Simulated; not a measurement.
Reactions of `[SiH3]CC=S`.

Computed with an electronic-structure code on PBE0-D4/def2-TZVP structures; ΔE is electronic, products minus reactants. CBS: MP2 limit from def2 TZ/QZ plus the TZ coupled-cluster correction, frozen cores. This one scheme is used for every species. Functionals use def2-TZVPP. def2 core potentials past Kr. For Sc, Te outer-core shells are correlated without core-valence functions, which leaves a few kJ/mol of doubt a bond. Scalar relativity is left out up to krypton. One conformer a species, not always the lowest.

```csv
reaction,CCSD(T)/CBS(def2) (kJ/mol)
`[SiH3]CC=S` + `C[O][Sc]([Cl])[O][SiH3]` → `[SiH3][O][Sc]([Cl])[O][SiH3]` + `CCC=S`,-159
`[SiH3]CC=S` → `CC[Si]S`,?
`[SiH3]CC=S` + `C#CN` → `C#CN[SiH3]` + `CC=S`,-50
`[SiH3]CC=S` → `CC=S` + `[SiH2]`,237
`[SiH3]CC=S` + `[SiH3]S` → `[SiH3]SCC=S` + SiH₄,?
`[SiH3]CC=S` + `C[SiH](N)S` → `C[SiH](S)N[SiH3]` + `CC=S`,-57
`[SiH3]CC=S` + `OC(O)=S` → `OC(=S)O[SiH3]` + `CC=S`,?
`[SiH3]CC=S` + `C[SiH2][TeH]` → `C[SiH2][Te][SiH3]` + `CC=S`,-65
`[SiH3]CC=S` → `C[SiH]1CS1`,-114
`[SiH3]CC=S` → `S[SiH]1CC1`,-51
```

Problem. Fill in the missing values. (Best estimate.)

Solution. The calculation gave: `[SiH3]CC=S` → `CC[Si]S`: -50.7 kJ/mol; `[SiH3]CC=S` + `[SiH3]S` → `[SiH3]SCC=S` + SiH₄: +47.6 kJ/mol; `[SiH3]CC=S` + `OC(O)=S` → `OC(=S)O[SiH3]` + `CC=S`: -94.9 kJ/mol.

Largest T1 diagnostic: 0.016, for `OC(O)=S`.

Wall times of runs on species here: PBE0-D4/def2-TZVP vibrational analysis (17 runs), 0.9 s to 6.8 min each. They ran on 2 to 4 threads of various AMD EPYC, Arm Neoverse and Intel Xeon processors (where recorded), plus one NVIDIA H100 GPU for 2 of the runs. Some shared hosts and GPUs; development build.
